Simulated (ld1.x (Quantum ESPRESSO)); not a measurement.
LDA (PZ) ultrasoft dataset for Sb, scalar-relativistic all-electron reference.

```
Element                 : antimony
Generator               : ld1.x (Quantum ESPRESSO) 7.5
Type                    : ultrasoft
Functional              : LDA (PZ)
Relativity              : scalar-relativistic
Frozen core             : [Kr] 4d10
Valence charge          : 5
Reference configuration : 5s1 5p4
Partial waves           : 5s (bound): rcut 1.45, rcutus 1.55 bohr; 5s channel at -0.35 Ry: rcut 1.45, rcutus 1.55 bohr; 5p (bound): rcut 0.85, rcutus 1.05 bohr; 5p channel at 0.05 Ry: rcut 0.85, rcutus 1.05 bohr; 5d channel at 0.05 Ry: rcut 1.20, rcutus 1.45 bohr; 5d channel at 2.2 Ry: rcut 1.20, rcutus 1.45 bohr
Local potential         : all-electron potential smoothed inside 0.85 bohr (lloc = -2)
Core correction         : none
Augmentation charge     : PSQ, inside the norm-conserving radii
```

Question: Does the generator finish with these settings?

Answer: No. ld1.x (Quantum ESPRESSO) 7.5 stopped with "chargeps: negative rho": the pseudo-density turned negative during the self-consistent test, most likely because a state had been found with a wrong node count and its wave set to zero before. Before that it printed "Warning: n=1, l=0 expected 0 nodes, found 1".

Cost: the run behind this lasted 0.52 s of wall time on one thread (processor not recorded).
